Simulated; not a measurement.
Born–Oppenheimer molecular dynamics of BBrFH$_{3}$ (6 atoms, charge 0, multiplicity 1). It starts at the highest image of a converged band, a first-order saddle point between two minima.

The calculation used RKS PBE/def2-SVP.

```json
{
 "ensemble": "NVE (velocity Verlet)",
 "time step": "0.5 fs",
 "steps asked": "200",
 "starting velocities drawn for": "100 K",
 "seed": "5721"
}
```

Frames 0.5 fs apart, positions in Å.

Velocities at 5 fs (Å/ps):

```
B -0.65 0.80 0.18
F -0.35 2.46 0.55
H -1.21 -1.34 -6.95
H 12.32 4.85 10.17
Br 0.10 -0.74 -0.20
H -5.22 0.50 0.17
```

```xyz
6
Properties=species:S:1:pos:R:3 time_fs=5 energy_less_start_eV=0.024 T=54
B 0.017 -0.189 0.046
F 0.003 0.173 1.552
H 1.056 0.083 -0.511
H -1.097 0.072 -0.436
Br 0.084 -2.322 0.574
H 0.017 -1.042 1.686
6
Properties=species:S:1:pos:R:3 time_fs=5.5 energy_less_start_eV=0.020 T=61
B 0.017 -0.188 0.046
F 0.003 0.174 1.552
H 1.056 0.083 -0.514
H -1.090 0.074 -0.431
Br 0.084 -2.323 0.574
H 0.015 -1.042 1.686
6
Properties=species:S:1:pos:R:3 time_fs=6 energy_less_start_eV=0.018 T=65
B 0.016 -0.188 0.046
F 0.003 0.175 1.552
H 1.055 0.082 -0.517
H -1.082 0.076 -0.425
Br 0.084 -2.323 0.574
H 0.012 -1.042 1.686
6
Properties=species:S:1:pos:R:3 time_fs=6.5 energy_less_start_eV=0.017 T=67
B 0.015 -0.187 0.046
F 0.003 0.177 1.552
H 1.055 0.081 -0.519
H -1.074 0.077 -0.420
Br 0.084 -2.323 0.574
H 0.010 -1.041 1.685
6
Properties=species:S:1:pos:R:3 time_fs=7 energy_less_start_eV=0.019 T=63
B 0.015 -0.187 0.046
F 0.003 0.178 1.552
H 1.054 0.080 -0.521
H -1.065 0.077 -0.414
Br 0.084 -2.324 0.574
H 0.007 -1.041 1.685
6
Properties=species:S:1:pos:R:3 time_fs=7.5 energy_less_start_eV=0.023 T=56
B 0.014 -0.186 0.046
F 0.003 0.179 1.553
H 1.054 0.079 -0.523
H -1.057 0.077 -0.409
Br 0.084 -2.324 0.574
H 0.005 -1.040 1.683
6
Properties=species:S:1:pos:R:3 time_fs=8 energy_less_start_eV=0.029 T=45
B 0.013 -0.185 0.046
F 0.003 0.180 1.553
H 1.053 0.078 -0.523
H -1.049 0.077 -0.404
Br 0.084 -2.324 0.574
H 0.004 -1.039 1.682
6
Properties=species:S:1:pos:R:3 time_fs=8.5 energy_less_start_eV=0.035 T=33
B 0.013 -0.185 0.046
F 0.003 0.181 1.553
H 1.053 0.076 -0.523
H -1.043 0.077 -0.400
Br 0.085 -2.325 0.574
H 0.002 -1.038 1.680
6
Properties=species:S:1:pos:R:3 time_fs=9 energy_less_start_eV=0.040 T=23
B 0.013 -0.184 0.046
F 0.003 0.182 1.553
H 1.052 0.075 -0.523
H -1.039 0.077 -0.397
Br 0.085 -2.325 0.573
H 0.000 -1.037 1.678
6
Properties=species:S:1:pos:R:3 time_fs=9.5 energy_less_start_eV=0.043 T=17
B 0.012 -0.184 0.046
F 0.003 0.183 1.554
H 1.051 0.074 -0.522
H -1.037 0.077 -0.395
Br 0.085 -2.325 0.573
H -0.001 -1.036 1.676
6
Properties=species:S:1:pos:R:3 time_fs=10 energy_less_start_eV=0.043 T=18
B 0.012 -0.183 0.047
F 0.003 0.183 1.554
H 1.051 0.072 -0.520
H -1.038 0.077 -0.394
Br 0.085 -2.326 0.573
H -0.002 -1.035 1.674
6
Properties=species:S:1:pos:R:3 time_fs=10.5 energy_less_start_eV=0.040 T=24
B 0.012 -0.182 0.047
F 0.003 0.184 1.554
H 1.050 0.071 -0.518
H -1.040 0.077 -0.395
Br 0.085 -2.326 0.573
H -0.003 -1.033 1.671
```

Of the whole run (100 fs, mean temperature of the second half 978 K): The conserved energy stayed within 0.063 meV per atom of its start (net change 0.015 meV per atom), so the integration is sound. The kinetic energy rose, since the run started high on the potential surface and went downhill. It ends in pieces (BFH2 + BrH), so much of that is their flight and rotation, not heat. A run of 0.1 ps of so small a system gives no equilibrium averages. The orbitals stay closed-shell, which can raise the energy where a bond breaks towards radicals; this wasn't checked here.

Time of the run: 4.9 min on 1 thread of Arm Neoverse V2 (shared host), peak memory 0.12 GiB.
